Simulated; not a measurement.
Reactions of H6SSi3 (`[SiH3][SiH]1[SiH2]S1`).

Program: an electronic-structure code. Geometries: PBE0-D4/def2-TZVP. ΔE: electronic, gas phase. CBS: MP2 limit from def2 TZ/QZ plus the TZ coupled-cluster correction, frozen cores. This one scheme is used for every species. Functionals use def2-TZVPP. Elements past krypton have def2 core potentials. For Sn, Te outer-core shells are correlated without core-valence functions, which leaves a few kJ/mol of doubt a bond. One conformer a species, not always the lowest.

| reaction | CCSD(T)/CBS(def2) (kJ/mol) |
| --- | --- |
| `[SiH3][SiH]1[SiH2]S1` + `[OH][SnH3]` → `[SiH3][O][SnH3]` + `[SiH2]1[SiH2]S1` | ? |
| `[SiH3][SiH]1[SiH2]S1` + `CCS` → `CCS[SiH3]` + `[SiH2]1[SiH2]S1` | -42 |
| `[SiH3][SiH]1[SiH2]S1` + HCl → `Cl[SiH]1[SiH2]S1` + SiH₄ | -81 |
| `[SiH3][SiH]1[SiH2]S1` + H–F → `F[SiH]1[SiH2]S1` + SiH₄ | -112 |
| `[SiH3][SiH]1[SiH2]S1` → `[SiH2]1[SiH2]S1` + `[SiH2]` | 249 |
| `[SiH3][SiH]1[SiH2]S1` + H₂Te → `[SiH3][TeH]` + `[SiH2]1[SiH2]S1` | ? |
| `[SiH3][SiH]1[SiH2]S1` + `OB(Cl)CF` → `FCB(Cl)O[SiH3]` + `[SiH2]1[SiH2]S1` | -87 |
| `[SiH3][SiH]1[SiH2]S1` + `CB(C)C` → `[SiH2]1[SiH2]S1` + `CB(C)C[SiH3]` | ? |
| `[SiH3][SiH]1[SiH2]S1` + `[Cl][Al]1[CH2]C[O]1` → `Cl[SiH]1[SiH2]S1` + `[SiH3][Al]1[CH2]C[O]1` | 78 |

Problem. Fill in the missing values. (Best estimate.)

Solution. Computed: `[SiH3][SiH]1[SiH2]S1` + `[OH][SnH3]` → `[SiH3][O][SnH3]` + `[SiH2]1[SiH2]S1`: -92.9 kJ/mol; `[SiH3][SiH]1[SiH2]S1` + H₂Te → `[SiH3][TeH]` + `[SiH2]1[SiH2]S1`: -46.9 kJ/mol; `[SiH3][SiH]1[SiH2]S1` + `CB(C)C` → `[SiH2]1[SiH2]S1` + `CB(C)C[SiH3]`: -0.1 kJ/mol.

Largest T1 diagnostic: 0.014, for `[SiH3][Al]1[CH2]C[O]1`.

Wall-clock times of runs on species here (2 to 16 atoms): PBE0-D4/def2-TZVPP single point (20 runs), 0.15 to 7.5 s each; PBE0-D4/def2-TZVP vibrational analysis (17 runs), 0.9 s to 6.6 min each. They ran on 2 to 4 threads of various Arm Neoverse and Intel Xeon processors (where recorded). Some hosts were shared, and the program was a development build.
